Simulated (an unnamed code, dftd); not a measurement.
System: SiHCl2, charge 0, doublet. SiHCl2 (SMILES Cl[SiH]Cl, doublet).
B3LYP-D3(BJ)/def2-TZVP minimum from the unnamed code:
```
Si
H 1 1.4859
Cl 1 2.0620 2 107.71
Cl 1 2.0620 2 107.71 3 118.80
```
Charge 0, spin multiplicity 2.

Wanted: enthalpy of formation at 298 K (by atomisation, with harmonic B3LYP-D3(BJ) thermal terms and the atoms' measured values of the G2/97 table; no spin-orbit terms), in kcal/mol. UHF or UKS for unpaired electrons; spin-orbit terms are left out. Cores are frozen in correlated methods. Rows without X2C or -DK are non-relativistic. CBS(X,Y): correlation extrapolated as X^-3, Hartree-Fock from the larger set (Q,5: extrapolated as (X+1)exp(-9√X)). A bracket is a step between two methods taken in the basis named. The functionals are non-relativistic, so their misses hold any scalar relativity. Double hybrids freeze cores in their MP2 part. '+ core + X2C': CCSD(T) terms for core correlation (cc-pwCVTZ, 1s frozen past Ne) and scalar relativity (cc-pVTZ-DK). Where a partner has so few electrons that a lower coupled-cluster level is exact, that level stands in.

```tsv
level	program	enthalpy of formation at 298 K (kcal/mol)	difference against the last row
HF/cc-pV(5+d)Z	unnamed code	25.4	64.5
B3LYP/def2-TZVPD	unnamed code	-30.5	8.6
PBE0-D3(BJ)/def2-TZVPD	unnamed code + dftd3	-39.9	-0.8
CAM-B3LYP-D3(BJ)/def2-TZVPD	unnamed code + dftd3	-34.7	4.4
B2GP-PLYP/def2-TZVPD	unnamed code	-32.5	6.6
MP2/cc-pV(D+d)Z	unnamed code	-16.2	22.9
MP2/cc-pV(T+d)Z	unnamed code	-36.1	3.0
MP2/CBS(cc-pV(T+d)Z,cc-pV(Q+d)Z)	unnamed code	-47.6	-8.5
CCSD/cc-pV(T+d)Z	unnamed code	-21.4	17.7
CCSD(T)/cc-pV(D+d)Z	unnamed code	-7.6	31.5
CCSD(T)/CBS(cc-pV(T+d)Z,cc-pV(Q+d)Z) + core + X2C	unnamed code	-38.5	0.6
CCSDT(Q)/cc-pV(D+d)Z	unnamed code	-7.9	31.2
CCSD(T)/CBS(cc-pV(Q+d)Z,cc-pV(5+d)Z) + [CCSDT(Q) - CCSD(T)]/cc-pV(D+d)Z + core + X2C	unnamed code	-39.1	0.0
```
